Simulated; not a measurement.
Reactions of `BNC[CH2][AlH2]`.

Program: an electronic-structure code. Geometries: PBE0-D4/def2-TZVP. ΔE: electronic, gas phase. CCSD(T)/CBS adds triple-zeta CCSD(T) − MP2 to the extrapolated MP2 energy (def2 sets, frozen cores). This one scheme is used for every species, atoms too. Double bonds are as drawn, so ΔE can hold a change between cis and trans. Functionals use def2-TZVPP. No spin–orbit coupling; open shells (•) take unrestricted orbitals. Spin–orbit coupling would lower the free atoms: a little for Al, B, C. def2 core potentials past Kr. Bonds to I are less sure, by a few kJ/mol each and by 10 to 20 or more in all where they break to atoms, as the def2 sets lack core-valence functions. One conformer a species, not always the lowest. Close contacts that the SMILES don't draw, and that count in the energies: Al···N 2.27 Å in `BNC[CH2][AlH2]`; H···Al 1.95 Å in `BN([SiH3])[CH2][AlH2]`.

```json
{"reaction": "`BNC[CH2][AlH2]` + `N/C(F)=C/[SiH3]` → `F/[C]([AlH2])=C\\[SiH3]` + `BNCCN`", "PBE0-D4 (kJ/mol)": "61", "CCSD(T)/CBS(def2) (kJ/mol)": "44"}
{"reaction": "`BNC[CH2][AlH2]` + SiH₄ → `[AlH2][CH2][SiH3]` + `BNC`", "PBE0-D4 (kJ/mol)": "-35", "CCSD(T)/CBS(def2) (kJ/mol)": "-36"}
{"reaction": "`BNC[CH2][AlH2]` + `NBO` → `OB[NH][AlH2]` + `BNCC`", "PBE0-D4 (kJ/mol)": "-72", "CCSD(T)/CBS(def2) (kJ/mol)": "-80"}
{"reaction": "`BNC[CH2][AlH2]` + ethylene → `BNCC=C` + `[CH3][AlH2]`", "PBE0-D4 (kJ/mol)": "-2", "CCSD(T)/CBS(def2) (kJ/mol)": "-2"}
{"reaction": "`BNC[CH2][AlH2]` + H₂ → `BNC` + `[CH3][AlH2]`", "PBE0-D4 (kJ/mol)": "-45", "CCSD(T)/CBS(def2) (kJ/mol)": "-45"}
{"reaction": "`BNC[CH2][AlH2]` + `BN[SiH3]` → `BN([SiH3])[CH2][AlH2]` + `BNC`", "PBE0-D4 (kJ/mol)": "35", "CCSD(T)/CBS(def2) (kJ/mol)": "36"}
{"reaction": "`BNC[CH2][AlH2]` + `O[SiH2]S` → `[AlH2][O][SiH2]S` + `BNCC`", "PBE0-D4 (kJ/mol)": "-146", "CCSD(T)/CBS(def2) (kJ/mol)": "-157"}
{"reaction": "`BNC[CH2][AlH2]` + HI → `[AlH2][CH2]CI` + `BN`", "PBE0-D4 (kJ/mol)": "-3", "CCSD(T)/CBS(def2) (kJ/mol)": "-11"}
{"reaction": "`BNC[CH2][AlH2]` → Al• + B• + 2 C• + 9 H• + N•", "PBE0-D4 (kJ/mol)": "4983", "CCSD(T)/CBS(def2) (kJ/mol)": "4965"}
{"reaction": "`BNC[CH2][AlH2]` + `C=C(N)O` → `C=[C](O)[AlH2]` + `BNCCN`", "PBE0-D4 (kJ/mol)": "57", "CCSD(T)/CBS(def2) (kJ/mol)": "44"}
```

Largest T1 diagnostic: 0.018, for Al•.

Wall-clock times of runs on species here (2 to 14 atoms): PBE0-D4/def2-TZVPP single point (23 runs), 0.05 to 5.5 s each; PBE0-D4/def2-TZVP relaxation (23 runs), 0.15 s to 1.8 min each; CCSD(T)/def2-TZVPP single point (23 runs), 0.1 s to 17 min each; PBE0-D4/def2-TZVP vibrational analysis (17 runs), 0.15 s to 2.9 min each. They ran on 2 to 4 threads of various AMD EPYC, Arm Neoverse and Intel Xeon processors (where recorded). Some hosts were shared with other jobs. The program was a development build.
